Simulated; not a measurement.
All-electron atom: neutral flerovium in [Rn] 5f14 6d10 7s2 7p2 (a chosen configuration; the ground configuration is not known).

Calculated with a radial shooting solver on a logarithmic mesh with Libxc functionals: scalar-relativistic Kohn-Sham, PBE, spin-polarised, spherical densities, finite nucleus; open shells are filled with parallel spins first (spin-orbit coupling, left out, can overturn this in heavy ions); Fermi nuclear charge, rms radius 6.1 fm (estimated from 0.836 A^(1/3) + 0.57 fm).

Energy parts (hartree):
part                        energy
total                  -49230.8270
kinetic                 66227.2186
electron-nucleus      -132156.3775
Hartree                 17404.7904
exchange-correlation     -706.4585

Orbitals (lengths in bohr, moments of r in powers of bohr; r(max) is where P^2 peaks):
orbital  occ.  eigenvalue (hartree)    r(max)      <r^4>       <r>
1s up       1             -7417.032  0.005008  5.535e-08  0.009469
1s down     1             -7417.032  0.005008  5.535e-08  0.009469
2s up       1             -1523.702   0.03307  6.645e-06   0.03979
2s down     1             -1523.702   0.03307  6.645e-06   0.03979
2p up       3             -1129.394   0.03107  8.417e-06   0.04059
2p down     3             -1129.394   0.03107  8.417e-06   0.04059
3s up       1             -410.2377   0.09615  0.0002379    0.1042
3s down     1             -410.2375   0.09615  0.0002379    0.1042
3p up       3             -305.3325    0.1054  0.0003652    0.1145
3p down     3             -305.3323    0.1054  0.0003652    0.1145
3d up       5             -244.0225   0.08758  0.0002972    0.1059
3d down     5             -244.0223   0.08758  0.0002972    0.1059
4s up       1             -118.2868    0.2134   0.004427    0.2221
4s down     1             -118.2866    0.2134   0.004427    0.2221
4p up       3             -84.37652    0.2406   0.007388    0.2511
4p down     3             -84.37624    0.2406   0.007388    0.2511
4d up       5             -61.07136    0.2436   0.009011    0.2595
4d down     5             -61.07108    0.2436   0.009011    0.2595
4f up       7             -39.76772    0.2049   0.008092    0.2458
4f down     7             -39.76745    0.2049   0.008092    0.2458
5s up       1             -31.26806    0.4243    0.06311    0.4371
5s down     1             -31.26756    0.4243    0.06311    0.4371
5p up       3             -19.93565    0.4888     0.1177    0.5083
5p down     3             -19.93520    0.4888     0.1177    0.5083
5d up       5             -11.39090    0.5370     0.1993    0.5719
5d down     5             -11.39029    0.5370     0.1993    0.5719
5f up       7              -3.61423    0.5881     0.4497    0.6724
5f down     7              -3.61336    0.5881     0.4495    0.6724
6s up       1              -5.96386    0.8345      1.048    0.8827
6s down     1              -5.96248    0.8345      1.048    0.8828
6p up       3              -2.84523     1.015      2.693     1.106
6p down     3              -2.84423     1.016      2.682     1.105
6d up       5              -0.63038     1.295      12.96     1.552
6d down     5              -0.62211     1.293      12.22     1.537
7s up       1              -0.57707     1.892      43.87     2.181
7s down     1              -0.55053     1.875      41.54     2.152
7p up       2              -0.13334     2.850      373.9     3.557
7p down     0              -0.09018     2.821      372.2     3.533

The highest occupied level is 7p up at -3.628 eV. The spin density at the nucleus is -110.5 e/bohr^3 (1s -2.4, 2s 1.3, 3s 0.6, 4s 0.0, 5s 0.7, 6s 2.5, 7s -113.2). Summed over all electrons, <r^2> = 93.04 bohr^2, which gives a Langevin (diamagnetic) susceptibility term of -73.7 x 10^-6 cm^3/mol. The electron density at the nucleus is 4.888e+07 e/bohr^3 (large components only). Spin moment in Bohr magnetons: 2.

The calculation behind this needed 0.42 s of wall time on one thread (processor not recorded).
